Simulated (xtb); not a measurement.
Here is a job for xtb.
```
$ xtb mol.xyz --gfn 0 --chrg -1 --uhf 1 --json

# file mol.xyz
8

S      1.75900000    -1.78430000     0.07990000
S      1.53220000    -0.05360000     1.13450000
S      1.91110000     1.62190000     0.03530000
S      0.12080000     2.06780000    -0.96920000
S     -1.36750000     1.78240000     0.41160000
S     -2.37000000     0.10280000    -0.23390000
S     -1.52050000    -1.64200000     0.45650000
S     -0.06520000    -2.09500000    -0.91460000
```

Task: What does this run give for the total energy, partial charges in atom order?

Result: 
total energy: -27.5730 Eh
partial charges in atom order: S1 -0.15, S2 -0.09, S3 -0.15, S4 -0.12, S5 -0.12, S6 -0.13, S7 -0.12, S8 -0.12
